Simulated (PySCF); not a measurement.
Isomers of C6H9NSi2, mass 151.027 u with the commonest isotopes. Method used: PBE0/pcSseg-1 in PySCF (dipole) on a GFN2-xTB geometry, gas phase. One conformer each, none proved a minimum here; rigid rotors.

Question: Order these by rotational constant A, smallest first.
A. `[CH2:1]=[CH:2][CH2:3][SiH2:4][C:5]#[C:6][SiH2:7][C:8]#[N:9]` with C1–C2–C3–Si4 -108°, C2–C3–Si4–C5 -62°
B. `[CH:1]#[C:2][CH2:3][Si@@H:4]1[CH2:5][C@@H:6]([C:7]#[N:8])[SiH2:9]1` with C2–C3–Si4–C5 56°
C. `[CH:1]#[C:2][SiH2:3][Si@H:4]1[CH2:5][C@H:6]([C:7]#[N:8])[CH2:9]1` with C2–Si3–Si4–C5 -42°, Si3–Si4–C5–C6 96°, Si4–C5–C6–C7 137°, C5–C6–C9–Si4 -16°, Si3–Si4–C9–C6 -96°

Answer: A (1603 MHz), C (2008 MHz), B (2095 MHz).

Question: Order these by out-of-plane moment Σ m c² = (Ia + Ib − Ic)/2, largest first.
A. `[CH:1]#[C:2][SiH2:3][Si@H:4]1[CH2:5][C@H:6]([C:7]#[N:8])[CH2:9]1` with C2–Si3–Si4–C5 -42°, Si3–Si4–C5–C6 96°, Si4–C5–C6–C7 137°, C5–C6–C9–Si4 -16°, Si3–Si4–C9–C6 -96°
B. `[CH2:1]=[CH:2][CH2:3][SiH2:4][C:5]#[C:6][SiH2:7][C:8]#[N:9]` with C1–C2–C3–Si4 -108°, C2–C3–Si4–C5 -62°
C. `[CH:1]#[C:2][CH2:3][Si@@H:4]1[CH2:5][C@@H:6]([C:7]#[N:8])[SiH2:9]1` with C2–C3–Si4–C5 56°

Answer: C (105.18 u·Å²), A (49.65 u·Å²), B (27.39 u·Å²).

Question: Order these by rotational constant C, smallest first.
A. `[CH2:1]=[CH:2][CH2:3][SiH2:4][C:5]#[C:6][SiH2:7][C:8]#[N:9]` with C1–C2–C3–Si4 -108°, C2–C3–Si4–C5 -62°
B. `[CH:1]#[C:2][CH2:3][Si@@H:4]1[CH2:5][C@@H:6]([C:7]#[N:8])[SiH2:9]1` with C2–C3–Si4–C5 56°
C. `[CH:1]#[C:2][SiH2:3][Si@H:4]1[CH2:5][C@H:6]([C:7]#[N:8])[CH2:9]1` with C2–Si3–Si4–C5 -42°, Si3–Si4–C5–C6 96°, Si4–C5–C6–C7 137°, C5–C6–C9–Si4 -16°, Si3–Si4–C9–C6 -96°

Answer: A (401.4 MHz), C (575.5 MHz), B (676.0 MHz).

| SMILES | point group | Ia (u·Å²) | Ib (u·Å²) | Ic (u·Å²) | κ | μa (D) | μb (D) | μc (D) |
| --- | --- | --- | --- | --- | --- | --- | --- | --- |
| C#C[SiH2][Si@H]1C[C@H](C#N)C1 | Cs | 251.65 | 725.82 | 878.17 | -0.83 | 4.07 | 0.70 | 0.00 |
| C#CC[Si@@H]1C[C@@H](C#N)[SiH2]1 | C1 | 241.28 | 716.69 | 747.61 | -0.96 | 4.70 | 0.65 | 0.44 |
| C=CC[SiH2]C#C[SiH2]C#N | C1 | 315.33 | 998.34 | 1258.90 | -0.83 | 1.20 | 3.40 | 0.17 |

Timing: 3 timed runs behind this (PBE0/pcSseg-1 NMR shielding; inputs of 18 atoms) took 28 s to 2.3 min of wall time each, on one thread of Arm Neoverse N1 or Intel Xeon at 2.5 GHz (where recorded). Some hosts were shared with other jobs, which can slow a run.
